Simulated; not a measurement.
Basis-set extrapolation for `C[Si@@H](Cl)S[Si@@H](F)Cl` (PBE0-D4/def2-TZVP geometry, frozen core). Multiplicity 1, RHF reference.

```json
{"": "HF", "def2-TZVPP": "-2034.994524", "def2-QZVPP": "-2035.055913"}
{"": "MP2 correlation", "def2-TZVPP": "-1.213758", "def2-QZVPP": "-1.325048"}
{"": "CCSD(T) correlation", "def2-TZVPP": "-1.339575", "def2-QZVPP": "not run"}
```

Energies in hartree. Use E(X) = E(∞) + A·exp(−7.88·√X) for Hartree–Fock and E(X) = E(∞) + B·X^(−2.97) for correlation, with X = 3 and 4, and add CCSD(T) minus MP2 of the smaller set to the MP2 limit.

What is the CCSD(T) energy at the basis-set limit?

HF limit: -2035.055913 + (-0.061389) × 0.13774 = -2035.06437. MP2 limit: -1.325048 + (-0.111290) × 0.74074 = -1.40748. Higher-order term: -1.339575 − (-1.213758) = -0.12582. Total: -2036.59767 hartree, 7.17 eV below CCSD(T)/def2-TZVPP.

Wall times of runs on this molecule (12 atoms): PBE0-D4/def2-TZVPP single point, 2.1 s; PBE0-D4/def2-TZVP relaxation, 25 s. They ran on one NVIDIA H100 GPU, with 2 threads of AMD EPYC 7R13. The hosts and some GPUs were shared, and the program was a development build.
